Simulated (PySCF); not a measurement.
Positional isomers: quinoline boryl+boryl. Isolated molecules, 0 K electronic values unless said otherwise. One relaxed conformer stands for each flexible species; it need not be the lowest. Strings in code marks are SMILES.

Calculation: PBE-D3(BJ)/def2-TZVP // PBE-D3(BJ)/def2-SVP run with PySCF. Excitations are Tamm–Dancoff values on a coarser integration grid. The basis has no diffuse functions, so Rydberg states are missing or too high.

```
species                 HOMO–LUMO gap (eV)  T1 excitation (TDA) (eV)  S1 oscillator strength  S1 excitation (TDA) (eV)
----------------------  ------------------  ------------------------  ----------------------  ------------------------
`Bc1cc(B)c2ccccc2n1`                  2.15                         ?                       ?                      2.35
`Bc1cc(B)c2cccnc2c1`                  2.62                      2.51                   0.000                      2.70
`c1c2c(nccc2)c(B)cc1B`                2.50                      2.43                       ?                      2.53
`Bc1ccc(B)c2ncccc12`                     ?                      2.04                   0.001                      2.13
`Bc1ccc2c(B)cccc2n1`                  2.34                      2.17                   0.000                      2.46
`Bc1ccc2c(B)ccnc2c1`                  2.47                      2.27                       ?                      2.64
`Bc1ccc2ccc(B)nc2c1`                  2.44                      2.21                       ?                      2.62
`c1cc(B)c2nc(ccc2c1)B`                   ?                      1.94                       ?                         ?
`c1c2c(ccc1B)nc(B)cc2`                2.18                      2.03                   0.000                      2.28
`Bc1ccc2ncc(B)cc2c1`                  2.65                      2.58                   0.000                      2.69
`Bc1ccc2nccc(B)c2c1`                     ?                      2.23                       ?                      2.53
```

### Question
Fill in the missing entries.

### Answer

- `Bc1cc(B)c2ccccc2n1`, T1 excitation (TDA) (eV): 1.91
- `Bc1cc(B)c2ccccc2n1`, S1 oscillator strength: 0.001
- `c1c2c(nccc2)c(B)cc1B`, S1 oscillator strength: 0.000
- `Bc1ccc(B)c2ncccc12`, HOMO–LUMO gap (eV): 2.10
- `Bc1ccc2c(B)ccnc2c1`, S1 oscillator strength: 0.001
- `Bc1ccc2ccc(B)nc2c1`, S1 oscillator strength: 0.001
- `c1cc(B)c2nc(ccc2c1)B`, HOMO–LUMO gap (eV): 2.10
- `c1cc(B)c2nc(ccc2c1)B`, S1 oscillator strength: 0.000
- `c1cc(B)c2nc(ccc2c1)B`, S1 excitation (TDA) (eV): 2.20
- `Bc1ccc2nccc(B)c2c1`, HOMO–LUMO gap (eV): 2.40
- `Bc1ccc2nccc(B)c2c1`, S1 oscillator strength: 0.001
